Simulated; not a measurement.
Values are calculated unless marked as measured or tabulated.
All-electron atom: Hf5+ in [Xe] 4f12 6s1 (not the ground configuration). Code: a radial shooting solver on a logarithmic mesh with Libxc functionals. Model: scalar-relativistic Kohn-Sham, PBE, spin-polarised, spherical densities, finite nucleus; open shells are filled with parallel spins first (spin-orbit coupling, left out, can overturn this in heavy ions); Fermi nuclear charge, rms radius 5.347 fm.

Unscreened Slater integrals over Kohn-Sham orbitals (cm^-1). They are taken over the spin-up orbitals.

F0(6s,6s): 83816
F0(6s,4f): 109280
G3(6s,4f): 4779.1
F0(6s,5p): 100960
G1(6s,5p): 9813.7
F0(6s,5s): 102980
G0(6s,5s): 5878.4
F0(4f,4f): 325030
F2(4f,4f): 157870
F4(4f,4f): 99739
F6(4f,4f): 71954
F0(4f,5p): 194900
F2(4f,5p): 64014
G2(4f,5p): 28009
G4(4f,5p): 22840
F0(4f,5s): 216190
G3(4f,5s): 34249
F0(5p,5p): 160440
F2(5p,5p): 87140
F0(5p,5s): 170100
G1(5p,5s): 114540
F0(5s,5s): 182420

Derived for the open shells (J is the average intra-shell exchange parameter used in DFT+U). 4f: F4/F2 = 0.632, F6/F2 = 0.456, J = (286 F2 + 195 F4 + 250 F6)/6435 = 12830 cm^-1.

Run time: the run behind this took 0.37 s of wall time on one thread (processor not recorded).
